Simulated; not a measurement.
One change: `CCB(F)CC` becomes `CCB(F)F`.

PBE0-D4/def2-TZVP geometries, multiplicity 1. Each molecule was computed in one conformer, which needn't be the lowest.

```tsv
property	`CCB(F)CC`
HOMO–LUMO gap (ωB97M-V/def2-TZVPP) / eV	12.41
HOMO–LUMO gap (B3LYP/def2-TZVPP) / eV	7.81
LUMO energy (PBE/def2-TZVPP) / eV	-0.92
LUMO energy (B3LYP/def2-TZVPP) / eV	-0.14
HOMO energy (ωB97M-V/def2-TZVPP) / eV	-10.44
LUMO energy (ωB97M-V/def2-TZVPP) / eV	1.97
```

Task: Give the same properties after the change, and the shifts. (Best estimate.)

Result: the program gave:
```json
{"property": "HOMO–LUMO gap (ωB97M-V/def2-TZVPP) / eV", "`CCB(F)F`": "13.73", "shift": "1.32"}
{"property": "HOMO–LUMO gap (B3LYP/def2-TZVPP) / eV", "`CCB(F)F`": "9.32", "shift": "1.51"}
{"property": "LUMO energy (PBE/def2-TZVPP) / eV", "`CCB(F)F`": "-0.68", "shift": "0.24"}
{"property": "LUMO energy (B3LYP/def2-TZVPP) / eV", "`CCB(F)F`": "0.09", "shift": "0.23"}
{"property": "HOMO energy (ωB97M-V/def2-TZVPP) / eV", "`CCB(F)F`": "-11.76", "shift": "-1.32"}
{"property": "LUMO energy (ωB97M-V/def2-TZVPP) / eV", "`CCB(F)F`": "1.97", "shift": "0.00"}
```

With PBE0 the HOMO falls by 1.29 eV and the LUMO rises by 0.27 eV, so the gap widens by about 1.56 eV. PBE moves the HOMO by -1.21 eV and ωB97M-V by -1.32 eV. The zero-point energy changes by -163.3 kJ/mol with -18 modes.

B3LYP here is the variant with VWN-RPA as its local correlation; programs differ in this.

Positive LUMOs are unbound, so they and the gaps depend on the basis.

Wall times of runs on species here (10 to 16 atoms): PBE0-D4/def2-TZVPP single point (2 runs), 1.9 to 3.3 s each; B97M-V/def2-TZVPP single point (2 runs), 7 to 7.5 s each; wB97M-V/def2-TZVPP single point (2 runs), 8 to 11 s each; PBE0-D4/def2-TZVP relaxation (2 runs), 16 s to 2.6 min each; PBE0-D4/def2-TZVP vibrational analysis (2 runs), 1.7 to 3.4 min each. They ran on 4 threads of Arm Neoverse V1 or Intel Xeon 6975P-C. The hosts were shared, so the times are rough. The program was a development build.
